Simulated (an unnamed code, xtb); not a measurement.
One start relaxed at several levels (xtb for GFN2-xTB, else the unnamed code in def2-TZVP; the unnamed code runs restricted): Ge2Cl4, start arrangement: two intended bridges, folded.

```xyz
6

Ge    -0.0926    -1.1090    -0.8368
Ge     0.7307     0.6361     1.0000
Cl    -0.7786    -2.5632    -2.3675
Cl     1.4167     2.0903     2.5307
Cl     0.2138     1.2302    -1.2646
Cl    -1.4899    -0.2846     0.9381
```
Charge 0, spin multiplicity 1.

Bonds are judged by distance (1.2 times the sum of covalent radii, 1.32 for bridging hydrogen, 1.5 where pieces are held stiffly; atoms across a flat four-ring of two O, N, S or halogen bridges, and doubly bridged s-block atoms, are not joined).

| level | first stationary point | lowering from it (kcal/mol) | final structure | point group | Cl–Ge bonds (Å) | lowest mode (cm⁻¹) | rough cost (core-s, shared machine) |
|---|---|---|---|---|---|---|---|
| GFN2-xTB | minimum | 0.0 | network as at the start; three-dimensional, 6 bonds (2 Cl with 1 neighbour, 2 Cl with 2 neighbours, 2 Ge with 3 neighbours) [Cl][Ge]1<-[Cl][Ge]([Cl])<-[Cl]1 | C2v | 2.143 to 2.462 | 26 | - |
| B3LYP (VWN5)-D3(BJ) | minimum | 0.0 | network as at the start; three-dimensional, 6 bonds (2 Cl with 1 neighbour, 2 Cl with 2 neighbours, 2 Ge with 3 neighbours) [Cl][Ge]1<-[Cl][Ge]([Cl])<-[Cl]1 | C2v | 2.201 to 2.489 | 31 | 900 |
